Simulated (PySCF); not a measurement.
**Energy profile**

The step: CH₄BFO ([CH3][O][BH][F]) → CH₂BFO ([F][B]1[CH2][O]1) + H₂; bonds formed: B1–C4, H2–H5; bonds broken: B1–H2, C4–H5 (atoms numbered as in the saddle structure below).

B1  (0.010, -0.723, -0.072)
H2  (0.522, -0.787, -1.303)
O3  (-1.245, -0.102, -0.086)
C4  (-0.248, 0.793, 0.362)
H5  (0.859, -0.040, -0.758)
F6  (0.439, -1.774, 0.649)
H7  (-0.138, 1.699, -0.232)
H8  (-0.198, 0.934, 1.441)
(Å)

Electronic energies by CCSD(T) at an estimated basis limit (MP2 extrapolated from triple and quadruple zeta, plus CCSD(T) − MP2 in triple zeta), on PBE0-D4/def2-TZVP structures; CH4BFO, singlet; no counterpoise correction. Computed with PySCF 2.14 with density fitting (its default auxiliary sets; JK sets also for MP2 and CCSD(T)) (basis: def2-TZVPP and def2-QZVPP); correlated methods freeze the cores. Extrapolation: Hartree–Fock as exp(−7.88 √X), correlation as X^−2.97.

Q: Give the profile in kcal/mol, counted from the start structure. (To be estimated.)

A: Computed:
```json
{"point": "start structure", "kcal/mol": "0.00"}
{"point": "saddle", "kcal/mol": "77.16"}
{"point": "end structure", "kcal/mol": "50.29"}
{"point": "separated: CH2BFO (linked as [F][B]1[CH2][O]1; B1, O3, C4, F6, H7, H8; singlet) + H2 (H2, H5; singlet)", "kcal/mol": "51.05"}
```

The T1 diagnostic stays at or below 0.015.

For scale, one of the runs: CCSD(T)/def2-TZVPP, 180 basis functions, launched by `OMP_NUM_THREADS=4 python run.py`. Time: 6.7 min of wall clock on 4 CPU threads of an AMD EPYC; the host was shared. Peak host memory: 2 GiB.
